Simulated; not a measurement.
Fe4+, 22 electrons, occupied as [Ar] 3d2 4p2 (not the ground configuration). Method: Dirac Kohn-Sham, PBEsol, spin-unpolarised, spherical densities, finite nucleus; open shells fill j = l - 1/2 first; Fermi nuclear charge, rms radius 3.7377 fm; computed with a radial shooting solver on a logarithmic mesh with Libxc functionals.

Normalised radial functions P(r) = r R(r) (large component), r in bohr:

r	3d5/2
0.003256	0.0000
0.004781	0.0000
0.007075	0.0001
0.01047	0.0002
0.01537	0.0006
0.02275	0.0019
0.03367	0.0056
0.04943	0.0156
0.07316	0.0421
0.1074	0.1033
0.159	0.2338
0.2352	0.4634
0.3454	0.7667
0.5111	1.0353
0.7504	1.0646
1.111	0.7759
1.644	0.3626
2.413	0.0962
3.571	0.0099
5.285	0.0003

3d5/2 (empty): eigenvalue -82.711 eV, 0 radial nodes, <r> = 0.840 bohr, 90 % of the charge inside 1.36 bohr.

The calculation behind this took 0.07 s (wall time) on one thread of Arm Neoverse V2. The host was shared with other jobs, which can slow a run.
